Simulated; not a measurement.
Reactions of ClFGeH3N, SMILES `[NH2][GeH]([F])[Cl]`.

Calculated with an electronic-structure code (gas phase, PBE0-D4/def2-TZVP geometries, no zero-point term in ΔE). CCSD(T)/CBS adds triple-zeta CCSD(T) − MP2 to the extrapolated MP2 energy (def2 sets, frozen cores). This one scheme is used for every species, atoms too. Functionals use def2-TZVPP. No spin–orbit coupling; open shells (•) take unrestricted orbitals. Spin–orbit coupling would lower the free atoms: a little for F. Elements past krypton have def2 core potentials. For Ge, I outer-core shells are correlated without core-valence functions, so the limit isn't a true one: a few kJ/mol of doubt a bond, and 10 to 20 or more in all where bonds break to atoms. Scalar relativity is left out up to krypton. One conformer a species, not always the lowest.

| reaction | ωB97X-V (eV) | CCSD(T)/CBS(def2) (eV) |
| --- | --- | --- |
| `[NH2][GeH]([F])[Cl]` + HI → `[F][GeH]([Cl])[I]` + NH₃ | -0.53 | -0.58 |
| `[NH2][GeH]([F])[Cl]` + `N=C=O` → `O=C=[N][GeH]([F])[Cl]` + NH₃ | -0.26 | -0.27 |
| `[NH2][GeH]([F])[Cl]` → F• + `[NH2][GeH][Cl]`• | 5.69 | 5.78 |
| `[NH2][GeH]([F])[Cl]` + H₂O → `[NH2][GeH]([OH])[F]` + HCl | 0.33 | 0.35 |
| `[NH2][GeH]([F])[Cl]` + `[SiH3]`• → `[NH2][Ge]([F])[Cl]`• + SiH₄ | -0.40 | -0.32 |
| `[NH2][GeH]([F])[Cl]` + `F[C](F)F`• → `[NH2][Ge]([F])[Cl]`• + `FC(F)F` | -1.04 | -1.06 |
| `[NH2][GeH]([F])[Cl]` + `O[SiH3]` → `[F][GeH]([Cl])[O][SiH3]` + NH₃ | -0.36 | -0.37 |
| `[NH2][GeH]([F])[Cl]` → `[F][Ge][Cl]` + NH₃ | 0.75 | 0.64 |
| `[NH2][GeH]([F])[Cl]` + `C=C` → `C=[CH][GeH]([NH2])[Cl]` + H–F | 0.80 | 0.65 |
| `[NH2][GeH]([F])[Cl]` + CH₃OH → `C[O][GeH]([NH2])[Cl]` + H–F | 0.38 | 0.27 |

Largest T1 diagnostic: 0.018, for `N=C=O`.

Wall times of runs on species here (2 to 11 atoms): PBE0-D4/def2-TZVPP single point (23 runs), 0.15 to 7 s each; PBE0-D4/def2-TZVP vibrational analysis (21 runs), 0.8 s to 4.4 min each. They ran on 2 to 4 threads of various AMD EPYC and Arm Neoverse processors (where recorded). Some hosts were shared with other jobs. The program was a development build.
